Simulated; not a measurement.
Neutral polonium, configuration [Hg] 6p4 (the NIST ground configuration). All-electron calculation, Dirac Kohn-Sham, PBE, spin-unpolarised, spherical densities, finite nucleus; open shells fill j = l - 1/2 first; Fermi nuclear charge, rms radius 5.5628 fm. Program: a radial shooting solver on a logarithmic mesh with Libxc functionals.

Normalised radial functions P(r) = r R(r) (large component), r in bohr:

| r | 5p3/2 | 6s1/2 |
|---|---|---|
| 0.0008151 | 0.0013 | 0.0335 |
| 0.001105 | 0.0023 | 0.0414 |
| 0.001509 | 0.0041 | 0.0508 |
| 0.002045 | 0.0072 | 0.0611 |
| 0.002794 | 0.0127 | 0.0721 |
| 0.003817 | 0.0219 | 0.0823 |
| 0.005173 | 0.0369 | 0.0892 |
| 0.007068 | 0.0615 | 0.0895 |
| 0.009579 | 0.0982 | 0.0784 |
| 0.01309 | 0.1520 | 0.0499 |
| 0.01788 | 0.2209 | 0.0012 |
| 0.02423 | 0.2906 | -0.0609 |
| 0.0331 | 0.3329 | -0.1199 |
| 0.04486 | 0.2934 | -0.1365 |
| 0.06129 | 0.1163 | -0.0725 |
| 0.08372 | -0.1847 | 0.0691 |
| 0.1135 | -0.4374 | 0.1875 |
| 0.155 | -0.3736 | 0.1367 |
| 0.2101 | 0.1068 | -0.1010 |
| 0.287 | 0.6256 | -0.2772 |
| 0.3921 | 0.4986 | -0.0859 |
| 0.5314 | -0.3149 | 0.3038 |
| 0.726 | -1.0966 | 0.3840 |
| 0.9839 | -1.1576 | -0.0504 |
| 1.344 | -0.6785 | -0.6136 |
| 1.836 | -0.2327 | -0.8136 |
| 2.489 | -0.0467 | -0.6226 |
| 3.4 | -0.0044 | -0.3042 |
| 4.608 | -0.0002 | -0.0963 |
| 6.295 | 0.0000 | -0.0171 |
| 8.6 | 0.0000 | -0.0015 |

5p3/2: eigenvalue -98.267 eV, 3 radial nodes at r = 0.0698, 0.199, 0.480 bohr, <r> = 0.947 bohr, 90 % of the charge inside 1.36 bohr. 6s1/2: eigenvalue -16.427 eV, 5 radial nodes at r = 0.0180, 0.0728, 0.187, 0.420, 0.958 bohr, <r> = 2.07 bohr, 90 % of the charge inside 3.01 bohr.

Run time: the calculation behind this took 0.15 s on one thread (processor not recorded).
